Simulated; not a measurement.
Reactions of `C[Si]Br`.

Calculated with an electronic-structure code (gas phase, PBE0-D4/def2-TZVP geometries, no zero-point term in ΔE). CBS: MP2 limit from def2 TZ/QZ plus the TZ coupled-cluster correction, frozen cores. This one scheme is used for every species. Functionals use def2-TZVPP. Elements past krypton have def2 core potentials. For Br, Sn outer-core shells are correlated without core-valence functions, which leaves a few kJ/mol of doubt a bond. Scalar relativity is left out up to krypton. Each species was taken in one conformer, which may not be the lowest.

```json
{"reaction": "`C[Si]Br` + `FCC(F)F` → `CC(F)C(F)F` + `[SiH]Br`", "CCSD(T)/CBS(def2) (kJ/mol)": "32"}
{"reaction": "`C[Si]Br` + CH₃OH → `CO[Si]Br` + CH₄", "CCSD(T)/CBS(def2) (kJ/mol)": "?"}
{"reaction": "`C[Si]Br` + H₂O → `O[Si]Br` + CH₄", "CCSD(T)/CBS(def2) (kJ/mol)": "-154"}
{"reaction": "`C[Si]Br` + `[CH3][SnH]([OH])[OH]` → `C[O][SnH]([CH3])[OH]` + `[SiH]Br`", "CCSD(T)/CBS(def2) (kJ/mol)": "117"}
```

Fill in the missing values. (Estimate.)

The calculation gave: `C[Si]Br` + CH₃OH → `CO[Si]Br` + CH₄: -164.1 kJ/mol.

Largest T1 diagnostic: 0.013, for `[CH3][SnH]([OH])[OH]`.

Wall times of runs on species here: PBE0-D4/def2-TZVP vibrational analysis (10 runs), 0.8 s to 3.2 min each. They ran on 2 to 4 threads of Arm Neoverse V1 (where recorded). Some shared hosts; development build.
